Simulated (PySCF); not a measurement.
PySCF input file for Ga(H)2(OH)(SH2) (GaH5OS), SMILES S.[OH][GaH2] (of its parts, which are bonded in the computed structure), neutral, multiplicity 1, B3LYP-D3(BJ)/def2-SVP. Geometry: B3LYP-D3(BJ)/def2-SVP.

```python
import numpy as np
from pyscf import gto, scf, dft, df
from pyscf.hessian import thermo

mol = gto.M(
    atom='''
    Ga    0.70236227    0.53447413    0.03755529
    H     1.06817460    0.83607136    1.53561356
    H     1.62299414   -0.05301810   -1.08412197
    O    -0.77940759    1.36980689   -0.63674048
    H    -1.18471220    1.99571957   -0.02328121
    S    -0.92238086   -1.71183896    0.29176198
    H    -1.71120941   -0.73966845   -0.23634253
    H    -0.57512327   -2.17683436   -0.93034955
    ''',
    basis='def2-SVP',
    charge=0,
    spin=0,
    max_memory=1600,
    verbose=3,
)
mf = dft.RKS(mol, xc='b3lyp').density_fit(auxbasis='def2-universal-jkfit')
mf.disp = 'd3bj'
mf.grids.level = 3
mf.conv_tol = 1e-11
mf.max_cycle = 100
mf.kernel()

# analytic Hessian; the response equations are solved on a coarser grid
h, args, fine = mf.Hessian(), (mf.mo_energy, mf.mo_coeff, mf.mo_occ), mf.grids
h.max_memory = max(150, 2.5e-5 * df.make_auxmol(mol, mf.with_df.auxbasis).nao * mol.nelec[0] * (mol.nelec[0] + mol.nao))  # MB; small integral blocks
h1ao = h.make_h1(mf.mo_coeff, mf.mo_occ)
mf.grids = dft.Grids(mol).set(level=1).build(with_non0tab=True)
mo1, mo_e1 = h.solve_mo1(*args, h1ao)
mf.grids = fine
hess = h.hess_elec(*args, mo1, mo_e1, h1ao) + h.hess_nuc()
if mf.do_disp():
    hess += h.get_dispersion()
for i in range(mol.natm):  # the analytic DFT Hessian lacks the response of the grid: restore translational invariance
    hess[i, i] -= hess[i].sum(axis=0)
hess = (hess + hess.transpose(1, 0, 3, 2)) / 2
vib = thermo.harmonic_analysis(mol, hess, imaginary_freq=False)
thermo.dump_normal_mode(mol, vib)
th = thermo.thermo(mf, vib['freq_au'][vib['freq_au'] > 0], 298.15, 101325)
thermo.dump_thermo(mol, th)
g0 = mf.nuc_grad_method().set(verbose=0).kernel()

# dipole derivatives [dipole axis, atom, xyz] from the same response
r, irp = mol.intor('int1e_r'), mol.intor('int1e_irp').reshape(3, 3, mol.nao, mol.nao)
sl, dm0, ok = mol.aoslice_by_atom(), np.array(mf.make_rdm1()), []
dmu = np.einsum('a,xt->xat', mol.atom_charges(), np.eye(3))
for a, (_, _, p0, p1) in enumerate(sl):
    dmu[:, a] += 2 * np.einsum('xtij,ij->xt', irp[:, :, :, p0:p1], dm0.reshape(-1, mol.nao, mol.nao).sum(0)[:, p0:p1])
    for u, c, occ, f in [(mo1, mf.mo_coeff, mf.mo_occ, 4)]:
        dmu[:, a] -= f * np.einsum('tui,xuv,vi->xt', u[a], r, c[:, occ > 0], optimize=True)
L = vib['norm_mode']
ir = 974.8801 * (np.einsum('xat,kat->kx', dmu, L) ** 2).sum(1)       # km/mol
apt = np.einsum('xax->a', dmu) / 3

# polarisability derivatives from nuclear gradients in small electric fields
h0, F = mf.get_hcore(), 0.005
def in_field(f, guess):
    m = mf.copy()
    m.verbose, m.conv_tol, m.conv_tol_grad = 0, 1e-11, 2e-7
    m.get_hcore = lambda *a: h0 + np.einsum('x,xij->ij', f, r)
    m.kernel(guess)
    ok.append(m.converged)
    dm = np.array(m.make_rdm1())
    g = m.nuc_grad_method().kernel() - np.outer(mol.atom_charges(), f)
    for a, (_, _, p0, p1) in enumerate(sl):
        g[a] -= 2 * np.einsum('x,xtij,ij->t', f, irp[:, :, :, p0:p1], dm[:, p0:p1])
    return g, -np.einsum('xij,ij->x', r, dm), dm
E = np.eye(3) * F
g0, _, dm0 = in_field(np.zeros(3), dm0)
gp = [in_field(e, dm0) for e in E]
gm = [in_field(-e, 2 * dm0 - p[2]) for e, p in zip(E, gp)]
alpha = np.array([(p[1] - q[1]) / (2 * F) for p, q in zip(gp, gm)])  # bohr^3
check = abs(np.array([-(p[0] - q[0]) / (2 * F) for p, q in zip(gp, gm)]) - dmu).max()
print('static polarisability / bohr^3:', alpha.round(3))
print('largest difference of analytic and finite-field dipole derivatives / e:', check)
da = np.zeros((3, 3, mol.natm, 3))
for x in range(3):
    da[x, x] = -(gp[x][0] + gm[x][0] - 2 * g0) / F**2
for x, y in ((0, 1), (0, 2), (1, 2)):
    up, down = in_field(E[x] + E[y], gp[x][2] + gp[y][2] - dm0), in_field(-E[x] - E[y], gm[x][2] + gm[y][2] - dm0)
    both = -(up[0] + down[0] - 2 * g0) / F**2
    da[x, y] = da[y, x] = (both - da[x, x] - da[y, y]) / 2
aq = np.einsum('xyat,kat->kxy', da, L) * 0.529177210903**2           # A^2/amu^1/2
a = np.einsum('kxx->k', aq) / 3
g2 = 1.5 * (aq**2).sum((1, 2)) - 4.5 * a**2
raman, depol = 45 * a**2 + 7 * g2, 3 * g2 / (45 * a**2 + 4 * g2 + 1e-12)
print('mode   freq/cm-1   IR/(km/mol)   Raman/(A^4/amu)   depolarisation')
for k, w in enumerate(vib['freq_wavenumber']):
    print(f'{k + 1:4d} {w:11.2f} {ir[k]:13.3f} {raman[k]:17.3f} {depol[k]:16.3f}')
print('max |gradient| / (hartree/bohr):', abs(g0).max())
print('APT charges:', apt.round(4))
```

Program output:

```
converged SCF energy = -2400.93956388408

WARN: DFTD3 does not support analytical Hessian, using finite difference


WARN: Mole.unit (angstrom) is changed to Bohr

Mode                                 0                   1                   2
Irrep
Freq [cm^-1]                      109.1364            123.6148            170.7212
Reduced mass [au]                   5.3444             14.0033              1.0967
Force const [Dyne/A]                0.0375              0.1261              0.0188
Char temp [K]                     157.0230            177.8542            245.6297
Normal mode                   x     y     z       x     y     z       x     y     z
       0  Ga                -0.03 -0.00 -0.01    0.04  0.06 -0.01    0.00  0.01  0.01
       1   H                -0.03 -0.10  0.02    0.05  0.06 -0.01   -0.07  0.02  0.02
       2   H                -0.05 -0.05  0.00   -0.01  0.01 -0.02    0.05  0.00  0.05
       3   O                 0.10  0.17 -0.03   -0.00 -0.02  0.01    0.01 -0.02 -0.04
       4   H                 0.07  0.09  0.03   -0.07 -0.10  0.04    0.06  0.07 -0.10
       5   S                 0.02 -0.07  0.03   -0.09 -0.10  0.01    0.01 -0.04 -0.00
       6   H                -0.19 -0.26  0.01    0.03 -0.05 -0.07   -0.17  0.15  0.60
       7   H                 0.04 -0.08  0.04    0.01 -0.12  0.04   -0.44  0.43 -0.30
Mode                                 3                   4                   5
Irrep
Freq [cm^-1]                      293.9329            352.7115            389.4677
Reduced mass [au]                   1.0358              1.0670              1.1139
Force const [Dyne/A]                0.0527              0.0782              0.0995
Char temp [K]                     422.9040            507.4733            560.3573
Normal mode                   x     y     z       x     y     z       x     y     z
       0  Ga                -0.00  0.00  0.00   -0.00 -0.01  0.00    0.01  0.01  0.00
       1   H                 0.30  0.37 -0.14    0.10  0.04 -0.04    0.08 -0.01 -0.01
       2   H                -0.22 -0.39  0.02   -0.13 -0.03 -0.09    0.04 -0.03  0.03
       3   O                -0.01 -0.02  0.02    0.03  0.03 -0.03    0.01 -0.05  0.01
       4   H                 0.29  0.38 -0.19   -0.38 -0.49  0.23   -0.12 -0.24  0.11
       5   S                -0.01 -0.01 -0.01   -0.01 -0.00  0.01   -0.00  0.04 -0.01
       6   H                -0.06 -0.06 -0.01    0.17  0.18  0.07   -0.70 -0.55  0.01
       7   H                 0.39  0.30 -0.02    0.39  0.48 -0.06    0.05  0.09 -0.01
Mode                                 6                   7                   8
Irrep
Freq [cm^-1]                      474.8507            495.5575            638.5062
Reduced mass [au]                   1.0538              1.0888              3.1136
Force const [Dyne/A]                0.1400              0.1575              0.7479
Char temp [K]                     683.2045            712.9969            918.6683
Normal mode                   x     y     z       x     y     z       x     y     z
       0  Ga                -0.01 -0.00  0.01    0.00 -0.01 -0.02    0.03 -0.03  0.02
       1   H                 0.19  0.50 -0.14   -0.51  0.34  0.05    0.07  0.33 -0.07
       2   H                -0.17 -0.41  0.09    0.44 -0.14  0.43    0.09  0.34 -0.12
       3   O                 0.02  0.02 -0.01   -0.01  0.02  0.04   -0.14  0.10 -0.07
       4   H                -0.17 -0.26  0.16    0.18 -0.08  0.27   -0.06  0.07  0.02
       5   S                 0.02  0.01 -0.02   -0.01 -0.00  0.00   -0.01 -0.01  0.00
       6   H                 0.05  0.05  0.01    0.02  0.01 -0.01   -0.10 -0.08  0.00
       7   H                -0.43 -0.34 -0.02    0.15  0.11  0.01    0.01 -0.01  0.01
Mode                                 9                  10                  11
Irrep
Freq [cm^-1]                      655.9261            738.6341            813.6775
Reduced mass [au]                   1.3669              1.0477              1.1193
Force const [Dyne/A]                0.3465              0.3368              0.4366
Char temp [K]                     943.7316           1062.7300           1170.7008
Normal mode                   x     y     z       x     y     z       x     y     z
       0  Ga                -0.03 -0.00 -0.00   -0.01  0.00 -0.00   -0.01  0.01  0.01
       1   H                 0.27  0.43 -0.15    0.63 -0.31 -0.07    0.09 -0.12  0.00
       2   H                 0.26  0.59 -0.10    0.49 -0.11  0.44   -0.15  0.03 -0.14
       3   O                 0.10 -0.04  0.03   -0.04  0.02 -0.02   -0.02 -0.02 -0.07
       4   H                 0.11 -0.02  0.01   -0.02 -0.02  0.03    0.68 -0.18  0.57
       5   S                -0.01 -0.00  0.00   -0.00 -0.00  0.00    0.00  0.00 -0.00
       6   H                 0.02  0.02  0.00    0.06  0.05  0.00    0.02  0.02 -0.00
       7   H                -0.01  0.00 -0.00   -0.01 -0.00 -0.00   -0.01 -0.02  0.00
Mode                                12                  13                  14
Irrep
Freq [cm^-1]                     1202.1532           1949.2539           1974.3574
Reduced mass [au]                   1.0378              1.0200              1.0217
Force const [Dyne/A]                0.8837              2.2835              2.3466
Char temp [K]                    1729.6308           2804.5424           2840.6607
Normal mode                   x     y     z       x     y     z       x     y     z
       0  Ga                -0.00  0.00 -0.00   -0.00 -0.00 -0.01   -0.01  0.01  0.01
       1   H                 0.00 -0.01 -0.00    0.23  0.19  0.94   -0.04  0.00 -0.04
       2   H                -0.00 -0.00 -0.00    0.01 -0.02 -0.05    0.58 -0.37 -0.71
       3   O                 0.00 -0.00 -0.00   -0.00 -0.00 -0.00   -0.00  0.00  0.00
       4   H                -0.02 -0.02  0.00    0.00 -0.00  0.00   -0.01 -0.00 -0.00
       5   S                -0.01  0.01 -0.03   -0.00 -0.00 -0.00   -0.00 -0.00  0.00
       6   H                -0.17  0.23  0.66    0.00  0.00  0.00    0.00  0.00  0.00
       7   H                 0.41 -0.45  0.28    0.00 -0.00 -0.00   -0.00 -0.00  0.00
Mode                                15                  16                  17
Irrep
Freq [cm^-1]                     2620.7605           2687.6078           3845.7970
Reduced mass [au]                   1.0374              1.0385              1.0671
Force const [Dyne/A]                4.1979              4.4196              9.2984
Char temp [K]                    3770.6909           3866.8692           5533.2457
Normal mode                   x     y     z       x     y     z       x     y     z
       0  Ga                 0.00 -0.00  0.00   -0.00 -0.00 -0.00    0.00  0.00  0.00
       1   H                -0.00  0.00 -0.00    0.00  0.00  0.00    0.00 -0.00  0.00
       2   H                 0.00  0.00 -0.00    0.00  0.00  0.00    0.00 -0.00 -0.00
       3   O                -0.00  0.00 -0.00    0.00  0.00  0.00   -0.03  0.04  0.04
       4   H                 0.00  0.00 -0.00   -0.00  0.00  0.00    0.41 -0.63 -0.60
       5   S                -0.02  0.02 -0.02    0.01 -0.01 -0.03   -0.00 -0.00  0.00
       6   H                 0.59 -0.68  0.37   -0.07  0.09 -0.06   -0.00  0.00 -0.00
       7   H                -0.04  0.05  0.11   -0.25  0.34  0.87   -0.00 -0.00  0.00
temperature 298.1500 [K]
pressure 101325.00 [Pa]
Rotational constants [GHz] 8.86081 2.57098 2.09916
Symmetry number 1
Zero-point energy (ZPE) 0.04451 [Eh]   116855.216 [J/mol]
                           tot       elec      trans        rot        vib
Entropy [J/mol/K]       341.633      0.000    168.744    110.084     62.805
Cv [J/mol/K]             94.183      0.000     12.472     12.472     69.239
Cp [J/mol/K]            102.497      0.000     20.786     12.472     69.239
Internal energy [J/mol]                      3718.434   3718.434 127500.831
Internal energy [Eh]   -2400.88817  -2400.93956
Enthalpy [J/mol]                             6197.391   3718.434 127500.831
Enthalpy [Eh]          -2400.88722
Gibbs free energy [J/mol]                  -44113.583 -29103.187 108775.524
Gibbs free energy [Eh] -2400.92602
static polarisability / bohr^3: [[47.933  3.053 -0.486]
 [ 3.061 50.801  2.735]
 [-0.486  2.737 45.035]]
largest difference of analytic and finite-field dipole derivatives / e: 0.0014180345280314643
mode   freq/cm-1   IR/(km/mol)   Raman/(A^4/amu)   depolarisation
   1      109.14        26.891             2.519            0.658
   2      123.61        15.996             0.255            0.312
   3      170.72        19.844             0.667            0.719
   4      293.93        37.719             3.358            0.746
   5      352.71        21.887             1.880            0.747
   6      389.47        78.775            20.137            0.617
   7      474.85        34.862            16.083            0.745
   8      495.56        52.196             9.704            0.725
   9      638.51       159.584            12.726            0.087
  10      655.93       146.068             7.007            0.745
  11      738.63        92.395            13.719            0.708
  12      813.68       103.492             3.627            0.749
  13     1202.15         0.193            16.140            0.748
  14     1949.25       165.436           160.212            0.165
  15     1974.36       162.712           125.813            0.188
  16     2620.76        28.016            88.960            0.111
  17     2687.61         3.156            91.425            0.387
  18     3845.80        40.340           106.630            0.269
max |gradient| / (hartree/bohr): 6.33894839244268e-05
APT charges: [ 1.2442 -0.3412 -0.3339 -0.8076  0.2295 -0.2216  0.1564  0.0741]
```

The calculation finished and met its thresholds.
